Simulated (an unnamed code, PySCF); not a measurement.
Gas-phase reaction in SMILES: FC1(F)C=CO1 [2,2-difluorooxete] + 5 C (CH4) + O (H2O) -> C=C (C2H4) + CC (C2H6) [ethane] + 2 CF (CH3F) + 2 CO (CH4O) [methanol]
Geometries: B3LYP-D3(BJ)/def2-TZVP minima from the unnamed code, one conformer each, not searched for the lowest.

Quantity: bond separation energy (electronic energy difference), in kcal/mol. Cores are frozen in the correlated levels unless marked. No spin-orbit coupling. No relativistic terms. CBS marks a two-point X^-3 extrapolation of the correlation energy; Hartree-Fock from the larger set. [CCSD(T)-MP2]/basis is that difference in the basis named.

RI-MP2/CBS(cc-pVTZ,cc-pVQZ)+[CCSD(T)-MP2]/cc-pVTZ (unnamed code) gives 15.6 kcal/mol.

Question: Another calculation gave 19.0 kcal/mol. Which level was it?
A. r2SCANh/def2-TZVPD (unnamed code)
B. BHLYP/def2-TZVPD (unnamed code)
C. TPSSh/def2-TZVPD (PySCF)
D. B97M-V/def2-TZVPD (unnamed code)

Answer: A, r2SCANh/def2-TZVPD (unnamed code). The others give 13.9 (TPSSh), 21.6 (B97M-V), 9.3 (BHLYP) kcal/mol.
